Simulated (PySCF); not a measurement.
Level of theory: PBE-D3(BJ)/def2-TZVP // B3LYP-D3(BJ)/def2-SVP (PySCF). Isolated molecules, 0 K electronic values unless said otherwise. One relaxed conformer stands for a flexible species; it need not be the lowest. Excitations are Tamm–Dancoff values on a coarser integration grid. The basis has no diffuse functions, so Rydberg states are missing or too high.

Reference species (SMILES): `[Br][In]([Br])[Br]` (neutral, multiplicity 1).

```yaml
HOMO–LUMO gap: 3.36 eV
T1 excitation (TDA): 3.23 eV
HOMO: -7.44 eV
```

After one change: the HOMO–LUMO gap falls by 0.71 eV; the T1 excitation (TDA) falls by 0.76 eV; the HOMO rises by 3.03 eV.

**Question.** Which change was made? The new species is one of these.
(A) `C[N](C)[In]([Br])[Br]` (C–N–In–Br torsion 180°)
(B) `C[N](C)[In]([Br])[N](C)C` (C–N–In–Br torsion 174°, Br–In–N–C torsion -11°)
(C) `C[N](C)[In]([N](C)C)[N](C)C`

**Answer.** C, `C[N](C)[In]([N](C)C)[N](C)C`
